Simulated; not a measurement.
A set of 12 reactions (group exchange), with CCSD(T)/CBS values in kJ/mol:

```tsv
reaction	ΔE
`C[SiH2]S[SiH2]Cl` + `OC1=C(F)C1` → `O[SiH2]S[SiH2]Cl` + `CC1=C(F)C1`	-162.1
`C=C[SiH](F)C=C` + BH₃ → `B[SiH](F)C=C` + `C=C`	30.1
`C=CCCCCCCCC` + `CCO` → `CCCCCCCO` + `C=CCCC`	0.4
`C[O][AlH][N](C)C` + `[SiH3]S` → `C[O][AlH][SiH2]S` + `CNC`	82.0
`[GaH2][CH]1B[SiH2]1` + `BC[SiH2]F` → `B[CH]([GaH2])[SiH2]F` + `B1C[SiH2]1`	33.3
`O[Si](O)(F)S` + SiH₄ → `O[Si](F)([SiH3])S` + H₂O	117.3
`CCOc1ccccc1` + `C=COC` → `C=COCC` + `COc1ccccc1`	0.7
`C[Se][Ti]([Cl])([Cl])[Se]C` + `OC(F)Cl` → `C[Se]C(O)F` + `C[Se][Ti]([Cl])([Cl])[Cl]`	-36.9
`FC(Cl)CI` + SiH₄ → `FC([SiH3])Cl` + `CI`	-0.6
`[NH2][Ta](=[O])([Cl])[Cl]` + CH₄ → `[CH3][Ta]([NH2])(=[O])[Cl]` + HCl	175.7
`C=[CH][SnH]([Cl])[Cl]` + Br₂ → `[Cl][SnH]([Cl])[Br]` + `C=CBr`	-145.8
`CC(=O)OC(C)(C)C` + `CC` → `CCC(C)(C)OC(C)=O` + CH₄	-7.0
```

Computed with an electronic-structure code on PBE0-D4/def2-TZVP structures; ΔE is electronic, products minus reactants. CCSD(T)/CBS is the MP2 limit (def2-TZVPP, def2-QZVPP) plus CCSD(T) − MP2 in def2-TZVPP, frozen cores. This one scheme is used for every species. DFT in def2-TZVPP. B3LYP here is the variant with VWN-RPA as its local correlation; programs differ in this. Elements past krypton have def2 core potentials. For Br, Ga, I, Se, Sn, Ta, Ti outer-core shells are correlated without core-valence functions, which leaves a few kJ/mol of doubt a bond. Scalar relativity is left out up to krypton. One conformer a species, not always the lowest.

(1) Give the mean, mean absolute and largest difference (level minus CCSD(T)/CBS, kJ/mol) for: r2SCAN-D4, PBE0-D4, B3LYP-D4, ωB97X-V, ωB97M-V, B2PLYP, r2SCAN, PBE0, B3LYP, HF/def2-TZVPP, MP2/def2-TZVPP, CCSD/def2-TZVPP, MP2/def2-QZVPP, SCS-MP2/def2-QZVPP. (Estimate.)

The largest T1 diagnostic in the set is 0.025, for `C[Se][Ti]([Cl])([Cl])[Cl]` (customary mark 0.02).

CCSD(T)/CBS is a level of theory with its own doubt, and the functionals carry their triple-zeta basis error, so these figures describe this set and don't rank the functionals.

Results:

(1) The program gave:
```json
{"level": "r2SCAN-D4", "mean": "0.4", "mean absolute": "3.9", "largest": "9.4"}
{"level": "PBE0-D4", "mean": "-1.2", "mean absolute": "5.0", "largest": "15.2"}
{"level": "B3LYP-D4", "mean": "0.4", "mean absolute": "3.0", "largest": "6.4"}
{"level": "ωB97X-V", "mean": "-0.2", "mean absolute": "2.7", "largest": "-9.2"}
{"level": "ωB97M-V", "mean": "0.9", "mean absolute": "2.8", "largest": "7.7"}
{"level": "B2PLYP", "mean": "1.6", "mean absolute": "3.4", "largest": "8.9"}
{"level": "r2SCAN", "mean": "0.3", "mean absolute": "4.7", "largest": "9.6"}
{"level": "PBE0", "mean": "-1.5", "mean absolute": "6.4", "largest": "16.4"}
{"level": "B3LYP", "mean": "-0.2", "mean absolute": "5.6", "largest": "-9.9"}
{"level": "HF/def2-TZVPP", "mean": "1.3", "mean absolute": "9.6", "largest": "30.3"}
{"level": "MP2/def2-TZVPP", "mean": "3.4", "mean absolute": "6.0", "largest": "11.1"}
{"level": "CCSD/def2-TZVPP", "mean": "0.4", "mean absolute": "2.7", "largest": "9.1"}
{"level": "MP2/def2-QZVPP", "mean": "2.8", "mean absolute": "5.6", "largest": "10.1"}
{"level": "SCS-MP2/def2-QZVPP", "mean": "2.6", "mean absolute": "4.4", "largest": "10.9"}
```

Wall times of runs on species here (2 to 30 atoms): PBE0-D4/def2-TZVPP single point (46 runs), 0.2 to 23 s each on 2 to 5 threads, plus one NVIDIA H100 GPU for 9 of the runs; B3LYP-D4/def2-TZVPP single point (46 runs), 0.25 to 25 s each on 2 to 5 threads, plus one NVIDIA H100 GPU for 9 of the runs; wB97X-V/def2-TZVPP single point (46 runs), 0.5 to 27 s each on 2 to 5 threads, plus one NVIDIA H100 GPU for 9 of the runs; wB97M-V/def2-TZVPP single point (46 runs), 0.55 to 35 s each on 2 to 5 threads, plus one NVIDIA H100 GPU for 9 of the runs; PBE0-D4/def2-TZVP relaxation (46 runs), 0.65 s to 2.6 min each on 2 to 5 threads, plus one NVIDIA H100 GPU for 11 of the runs; PBE0-D4/def2-TZVP vibrational analysis (35 runs), 0.8 s to 4.5 min each on 2 to 4 threads, plus one NVIDIA H100 GPU for 5 of the runs. They ran on various AMD EPYC, Arm Neoverse and Intel Xeon processors (where recorded). Some hosts and some GPUs were shared, so the times are rough. The program was a development build.
